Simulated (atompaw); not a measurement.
**americium PAW (atompaw): all-electron and pseudo phase curves**

| Item | Value |
| --- | --- |
| Element | americium |
| Generator | atompaw 4.2.0.5 |
| Type | PAW |
| Functional | PBE |
| Relativity | scalar-relativistic |
| Frozen core | [Xe] 4f14 5d10 |
| Valence charge | 17 |
| Reference configuration | 5f6 6s2 6p6 6d1 7s2 7p0 |
| Partial waves | 6s (bound): rc 2.20 bohr; 7s (bound): rc 3.00 bohr; 6p (bound): rc 2.35 bohr; 7p (bound, empty): rc 3.00 bohr; 6d (bound): rc 3.00 bohr; 6d channel at 0.2 Ry: rc 3.00 bohr; 5f (bound): rc 1.35 bohr; 5f channel at 0.35 Ry: rc 1.35 bohr |
| Local potential | bessel scheme, radius 2.20 bohr |
| Core correction | smooth core density matched at 2.35 bohr |
| Augmentation charge | sinc compensation charge, radius 2.35 bohr; PAW radius 3.00 bohr; waves and projectors: custom polynom vanderbiltortho |

The phase is arctan(r·u′/u) with u = r·R(r), unwrapped; energies in Ry, scanned from -6 to 5 Ry. A pole is an energy at which the radial function vanishes at the test radius. The pseudo phase is shifted by a multiple of π to meet the all-electron one at the reference energy, and phase errors are pseudo minus all-electron; the curves can meet again beyond the range given. Levels narrower than the energy grid can be missing from the lists of poles.

```csv
channel,radius (bohr),reference energy (Ry),"poles, all-electron","poles, pseudo",unbroken range about the reference energy with phases within 0.05 rad,phase error 1 Ry above the reference energy (rad)
s,3.01,-0.33,"-3.93, 2.16","-3.93, 2.06",below 3.4,-0.004
p,3.01,-0.08,"-1.68, 3.98","-1.68, 4.06",the whole range,+0.004
d,3.01,-0.15,0.78,0.78,below 3.0,+0.000
f,3.01,-0.44,"-0.37, 3.79","-0.37, 3.82",the whole range,+0.000
```

Phases in the f channel:

| E (Ry) | all-electron | pseudo |
| --- | --- | --- |
| -6.00 | 1.440 | 1.440 |
| -5.52 | 1.435 | 1.435 |
| -5.04 | 1.429 | 1.429 |
| -4.56 | 1.423 | 1.423 |
| -4.08 | 1.415 | 1.415 |
| -3.60 | 1.406 | 1.406 |
| -3.12 | 1.396 | 1.396 |
| -2.64 | 1.383 | 1.383 |
| -2.16 | 1.365 | 1.365 |
| -1.68 | 1.342 | 1.342 |
| -1.20 | 1.304 | 1.304 |
| -0.72 | 1.188 | 1.188 |
| -0.24 | -1.735 | -1.735 |
| 0.24 | -1.887 | -1.887 |
| 0.72 | -2.031 | -2.031 |
| 1.20 | -2.362 | -2.362 |
| 1.68 | -3.395 | -3.392 |
| 2.16 | -4.243 | -4.240 |
| 2.64 | -4.505 | -4.503 |
| 3.12 | -4.621 | -4.618 |
| 3.60 | -4.691 | -4.688 |
| 4.08 | -4.744 | -4.739 |
| 4.56 | -4.793 | -4.786 |

Time and hardware: the atompaw run behind this took 28 s on one thread (processor not recorded).
